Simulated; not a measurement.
Values are calculated unless marked as measured or tabulated.
All-electron atom: Ca10+ in [Ne] (the NIST ground configuration).

Level of theory: Dirac Kohn-Sham, PBEsol, spin-unpolarised, spherical densities, finite nucleus; Fermi nuclear charge, rms radius 3.4776 fm (a radial shooting solver on a logarithmic mesh with Libxc functionals).

Energy parts (Ry):
part                       energy
total                 -1285.25343
kinetic                1296.02067
electron-nucleus      -2870.49857
Hartree                 347.69050
exchange-correlation    -58.46603

Orbitals (lengths in bohr, moments of r in powers of bohr):
orbital	occ.	eigenvalue (Ry)	<r>	<r^4>
1s1/2	2	-307.5176	0.07686	0.0001625
2s1/2	2	-46.80252	0.3592	0.04047
2p1/2	2	-41.31677	0.3196	0.03218
2p3/2	4	-41.03564	0.3220	0.03298
3s1/2	0	-16.22959	0.9506	1.555
3p1/2	0	-14.68474	0.9544	1.676
3p3/2	0	-14.62974	0.9581	1.701
3d3/2	0	-12.51226	0.9106	1.536
3d5/2	0	-12.50445	0.9115	1.540

The highest occupied level is 2p3/2 at -558.32 eV. The density falls to 0.001 e/bohr^3 at r = 1.17 bohr.

The calculation behind this needed 0.07 s of wall time on one thread (processor not recorded).
